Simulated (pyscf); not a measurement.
Single points on ωB97X-D3(BJ)/def2-SVP structures (PySCF, gas phase). MP2 and CC: frozen core, UHF for open shells. ΔMP2 is the change of the MP2 total energy from the triple- to the quadruple-zeta basis.

Task: PBE/def2-TZVP puts the barrier of GaH [singlet] + silanol (HO–SiH₃) → H₃Si–O–GaH₂ (insertion; singlet surface; H–O broken, Ga–O, Ga–H formed) at 67.6 kJ/mol and the reaction energy at -142.0 kJ/mol, from the separated reactants. What do r²SCAN/def2-TZVP, B3LYP-D3(BJ)/def2-TZVP, CCSD(T)/def2-TZVPP + ΔMP2(QZVPP) give on the same structures?

Result: r²SCAN: ΔE‡ = 65.1 kJ/mol, ΔE = -172.1 kJ/mol; B3LYP-D3(BJ): ΔE‡ = 96.0 kJ/mol, ΔE = -141.0 kJ/mol; CCSD(T): ΔE‡ = 100.0 kJ/mol, ΔE = -157.9 kJ/mol. PBE's barrier lies among them. Its reaction energy matches one of them and lies within 30.1 kJ/mol of the others. On the reactant side the descent ends in an adduct with a Ga–O contact, 48.1 kJ/mol under the separated species and 146.3 kJ/mol under the saddle at ωB97X-D3(BJ)/def2-TZVP. What is counted as formed (Ga–O) is already present as a longer contact in the reactant adduct; forming that adduct is a step of its own. One saddle was located; it need not be the lowest between these sides. The CCSD(T) − MP2 part came from the unnamed code, without density fitting, on the same reference. The frozen core leaves the outer d or s,p core shells of the metals and heavy elements correlated in the MP2 and CC values, and def2-TZVPP describes them poorly, which can shift differences by a few kcal/mol. Elements up to Kr have no core potential and no relativistic terms here.
